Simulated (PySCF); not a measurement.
# A survey of ²⁹Si NMR shifts

PySCF 2.14.0 with density-fitted response routines calculation with σ from GIAO-PBE0/pcSseg-1 and geometry: PBE0-D3(BJ)/def2-SVP; one computed conformer, averaged over atoms made equivalent by symmetry, fast rotation or ring inversion, isolated molecule, non-relativistic.

Shieldings were converted by a linear fit to measured shifts: ²⁹Si: δ = 279.39 − 0.832σ (rms 9.7 ppm, 87 shifts, 23.4 ppm with the 5 outliers that the fit left out vs TMS, solution or neat liquid). Occasional misses reach two or three times the rms, and more in compound classes unlike the fitted ones.

Task: Give the ²⁹Si shifts of `O=C(O[SiH3])C(=O)OC1CC1`, `N#CC1=Cc2ccccc2[SiH2]1`.

Result: 
```tsv
compound	environment	δ (ppm)
O=C(O[SiH3])C(=O)OC1CC1	silicon bonded to O, 3 H	-37.8
N#CC1=Cc2ccccc2[SiH2]1	silicon bonded to 2 C, 2 H, in a 5-membered ring	-41.1
```

Task: Match the shifts -25.3, -37.6, -53.2 ppm to `[SiH3]O[C@H]1CS1`, `COC[SiH2]OC(C)=O`, `N#C[Si@H]1C=Cc2ccccc21`.

Result: -25.3: COC[SiH2]OC(C)=O (silicon bonded to C, O, 2 H); -37.6: [SiH3]O[C@H]1CS1 (silicon bonded to O, 3 H); -53.2: N#C[Si@H]1C=Cc2ccccc21 (silicon bonded to 3 C, H, in a 5-membered ring).

Time and hardware: 5 timed runs behind this (PBE0/pcSseg-1 NMR shielding; inputs of 11 to 18 atoms) took 11 to 61 s of wall time each (median 41 s), on one thread of Arm Neoverse V2 (where recorded). Some hosts were shared with other jobs.
